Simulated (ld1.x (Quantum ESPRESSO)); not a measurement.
Scattering properties, PAW potential for nickel (Ni)

```
Element                 : Ni (Z = 28)
Generator               : ld1.x (Quantum ESPRESSO) 7.5
Type                    : PAW
Functional              : LDA (PZ)
Relativity              : scalar-relativistic
Frozen core             : [Ar]
Valence charge          : 10
Reference configuration : 3d8 4s1 4p1
Partial waves           : 4s (bound): rcut 2.10, rcutus 2.20 bohr; 4s channel at -0.1 Ry: rcut 2.10, rcutus 2.20 bohr; 4p (bound): rcut 2.20, rcutus 2.80 bohr; 4p channel at 2.5 Ry: rcut 2.20, rcutus 2.80 bohr; 3d (bound): rcut 1.25, rcutus 1.40 bohr; 3d channel at 3.4 Ry: rcut 1.25, rcutus 1.40 bohr
Local potential         : all-electron potential smoothed inside 1.85 bohr (lloc = -1)
Core correction         : Bessel-smoothed model core inside 1.05 bohr
Augmentation charge     : PSQ, inside the norm-conserving radii
```

The phase is arctan(r·u′/u) with u = r·R(r), unwrapped; energies in Ry, scanned from -3 to 5 Ry. A pole is an energy at which the radial function vanishes at the test radius. The pseudo phase is shifted by a multiple of π to meet the all-electron one at the reference energy, and phase errors are pseudo minus all-electron; the curves can meet again beyond the range given. Levels narrower than the energy grid can be missing from the lists of poles.

For each channel, where are the poles, and over which energies does the pseudopotential scatter like the atom?

```json
{"channel": "s", "radius (bohr)": "3.04", "reference energy (Ry)": "-0.52", "poles, all-electron": "0.27", "poles, pseudo": "0.27, 4.36", "unbroken range about the reference energy with phases within 0.05 rad": "below 2.4", "phase error 1 Ry above the reference energy (rad)": "-0.000"}
{"channel": "p", "radius (bohr)": "3.04", "reference energy (Ry)": "-0.17", "poles, all-electron": "1.11", "poles, pseudo": "1.11", "unbroken range about the reference energy with phases within 0.05 rad": "below 3.5", "phase error 1 Ry above the reference energy (rad)": "-0.001"}
{"channel": "d", "radius (bohr)": "3.04", "reference energy (Ry)": "-0.81", "poles, all-electron": "-0.78, 2.65", "poles, pseudo": "-0.78, 2.65", "unbroken range about the reference energy with phases within 0.05 rad": "the whole range", "phase error 1 Ry above the reference energy (rad)": "+0.000"}
```

Phases in the s channel:

| E (Ry) | all-electron | pseudo |
| --- | --- | --- |
| -3.00 | 1.351 | 1.351 |
| -2.52 | 1.321 | 1.321 |
| -2.04 | 1.274 | 1.274 |
| -1.56 | 1.183 | 1.183 |
| -1.08 | 0.924 | 0.924 |
| -0.60 | -0.534 | -0.534 |
| -0.12 | -1.407 | -1.407 |
| 0.36 | -1.593 | -1.594 |
| 0.84 | -1.694 | -1.694 |
| 1.32 | -1.790 | -1.791 |
| 1.80 | -1.937 | -1.941 |
| 2.28 | -2.310 | -2.339 |
| 2.76 | -3.528 | -3.643 |
| 3.24 | -4.272 | -4.332 |
| 3.72 | -4.485 | -4.536 |
| 4.20 | -4.580 | -4.659 |
| 4.68 | -4.637 | -5.809 |

Time and hardware: the calculation behind this needed 2.2 s on one thread (processor not recorded).
